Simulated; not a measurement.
SiH2(NHEt)2 (C₄H₁₄N₂Si). Charge 0, multiplicity 1. Geometry PBE-D4/def2-SVP; atoms count from 1.

Cartesian coordinates in Å:
```
C 1.351 -2.267 -0.870
C 2.006 -2.215 -2.255
C -0.926 2.236 1.362
C -2.394 2.247 1.801
N 1.162 -0.971 -0.238
N -0.356 0.910 1.181
Si -0.269 0.016 -0.310
H -1.352 -0.996 -0.624
H -0.356 1.110 -1.355
H 2.038 -0.502 0.011
H 1.953 -2.928 -0.204
H 0.354 -2.754 -0.953
H 1.388 -1.626 -2.965
H 2.143 -3.233 -2.677
H 3.006 -1.735 -2.205
H -0.272 0.374 2.050
H -0.318 2.810 2.100
H -0.825 2.785 0.400
H -3.038 1.749 1.046
H -2.767 3.283 1.943
H -2.528 1.707 2.762
```

Another isomer (singlet) lies 0.84 eV lower at PBE0-D4/def2-TZVP; other spin states weren't run for this one.

(1) Estimate the Mulliken populations from the PBE0/def2-TZVP orbitals of the program.

(2) And the Mayer bond orders between heavy atoms (over 0.3)?

## Answers

(1) 
| atom | charge (e) |
| --- | --- |
| C1 | -0.10 |
| C2 | -0.35 |
| C3 | -0.10 |
| C4 | -0.35 |
| N5 | -0.42 |
| N6 | -0.42 |
| Si7 | 0.36 |
| H8 | -0.06 |
| H9 | -0.06 |
| H10 | 0.21 |
| H11 | 0.11 |
| H12 | 0.11 |
| H13 | 0.12 |
| H14 | 0.11 |
| H15 | 0.11 |
| H16 | 0.21 |
| H17 | 0.11 |
| H18 | 0.11 |
| H19 | 0.12 |
| H20 | 0.11 |
| H21 | 0.11 |
Mulliken values depend strongly on the basis.

(2) C1–C2 1.00 (1.53 Å); C1–N5 0.98 (1.45 Å); C3–C4 1.00 (1.53 Å); C3–N6 0.98 (1.45 Å); N5–Si7 1.18 (1.74 Å); N6–Si7 1.18 (1.74 Å).
